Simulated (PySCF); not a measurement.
Computed spectra and the visible range. Vertical TDDFT excitations of isolated species (PySCF; the level stands beside each; core orbitals frozen in the response), one conformer each, no solvent. Relativistic effects are left out although some hold elements past zinc.

1. `F[Si@H]([SiH2]P)C(F)F`
2. `CSC1=NN=C(C=O)N=C1`
3. `O=C=PC[SiH3]`
4. `CC#C[C@]1(F)C[SiH2]1`
5. `CC1C[CH2][GeH2][CH2]C1`
6. `COC(=O)c1ccnnc1`
7. `CCOCC=O`

For which of them does the calculation put a singlet between 380 and 750 nm?

2 and 3.

1. (B3LYP/def2-SVPD on a GFN2-xTB geometry) 235 nm (f 0.020); 211 nm (f 0.012); 205 nm (f 0.029); 191 nm (f 0.006); 188 nm (f 0.006).
2. (CAM-B3LYP/def2-SVPD on a GFN2-xTB geometry) 391 nm (f 0.003); 373 nm (f 0.001); 344 nm (f 0.000); 285 nm (f 0.017); 271 nm (f 0.481). S1 lies in the visible range (380 to 750 nm), at 391 nm, f = 0.0034; light of that wavelength is violet, and its complementary colour is yellow-green; a Tamm–Dancoff triplet lies at 502 nm, without intensity as long as spin–orbit coupling is left out.
3. (CAM-B3LYP/def2-SVPD on a GFN2-xTB geometry) 470 nm (f 0.001); 257 nm (f 0.010); 210 nm (f 0.023); 201 nm (f 0.012); 195 nm (f 0.203). S1 lies in the visible range (380 to 750 nm), at 470 nm, f = 0.0005; light of that wavelength is blue, and its complementary colour is yellow; a Tamm–Dancoff triplet lies at 540 nm, without intensity as long as spin–orbit coupling is left out.
4. (wB97X-D/def2-SVPD on a GFN2-xTB geometry) 236 nm (f 0.028); 215 nm (f 0.185); 197 nm (f 0.026); 194 nm (f 0.010); 186 nm (f 0.055).
5. (CAM-B3LYP/def2-SVPD on a PBE0-D3(BJ)/def2-SVP geometry) 170 nm (f 0.002); 164 nm (f 0.013); 157 nm (f 0.002); 154 nm (f 0.081); 153 nm (f 0.020).
6. (CAM-B3LYP/def2-SVPD on a PBE0-D3(BJ)/def2-SVP geometry) 372 nm (f 0.003); 295 nm (f 0.001); 243 nm (f 0.000); 229 nm (f 0.052); 223 nm (f 0.000). No computed singlet lies in the visible range (380 to 750 nm); the lowest, at 372 nm, stands 0.07 eV above its violet end (3.26 eV).
7. (PBE0/def2-SVPD on a PBE0-D3(BJ)/def2-SVP geometry) 303 nm (f 0.000); 209 nm (f 0.002); 176 nm (f 0.004); 170 nm (f 0.026); 167 nm (f 0.068).

Wall time of the runs: TDDFT PBE0/def2-SVPD (14 atoms), 26 s; TDDFT B3LYP/def2-SVPD (13 atoms), 29 s; TDDFT wB97X-D/def2-SVPD (14 atoms), 56 s; TDDFT CAM-B3LYP/def2-SVPD (4 runs, 10 to 21 atoms), 38 s to 3.1 min each. They ran on one thread of various Arm Neoverse and Intel Xeon processors (where recorded). The times give a sense of scale, and aren't a controlled comparison. Some hosts were shared with other jobs, which can slow a run.
